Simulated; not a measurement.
Relaxation path of C3H10Al2 (intended: SMILES [AlH2][CH2]C[CH2][AlH2]) (positions of Al1 and C2 exchanged). Level of theory: PBE0/def2-TZVP, restricted.

```xyz
15

Al    -0.8815    -1.3392     0.0323
C     -2.5709    -0.3171     0.4001
C      0.3919    -0.5553     0.3678
C      0.6743     0.5532    -0.6515
Al     2.3703     1.5223    -0.2169
H     -2.8662     0.2262     1.8721
H     -3.6003    -0.0267    -0.7852
H     -0.8710    -1.6579    -1.0318
H     -0.9198    -2.2512     0.6646
H      0.3078    -0.1236     1.3893
H      1.2463    -1.2670     0.3684
H     -0.1469     1.2998    -0.6536
H      0.7764     0.1208    -1.6695
H      2.8646     2.7213    -1.1483
H      3.2248     1.0944     1.0622
```
Charge 0, spin multiplicity 1.

Energy above the end point at the optimiser's evaluations (trial steps that it rejected included):

(evaluation, kcal/mol): (1, 395.22); (3, 115.87); (4, 84.11); (6, 75.05); (8, 70.31); (9, 65.05); (11, 47.51); (13, 14.72); (15, 5.40); (16, 7.54); (18, 3.66); (20, 3.06); (21, 2.85); (23, 2.19); (25, 1.76); (26, 1.56); (28, 1.31); (30, 0.98); (31, 0.53); (33, 0.24); (35, 0.12); (36, 0.08); (38, 0.03); (40, 0.05); (42, 0.01); (43, 0.00); (45, 0.00); (47, 0.00); (48, 0.00); (50, 0.00)

Distances along the way (Å):

```csv
evaluation,Al1–H6,Al1–H7,C2–H8,C2–H9
1,3.13,3.13,2.60,2.56
10,2.63,2.83,3.08,2.95
20,2.54,2.60,3.11,3.08
30,2.51,2.51,3.13,3.09
40,2.53,2.54,3.08,3.12
50,2.53,2.54,3.08,3.10
```

Outcome: it is the intended molecule with like atoms exchanged; minimum (C1).
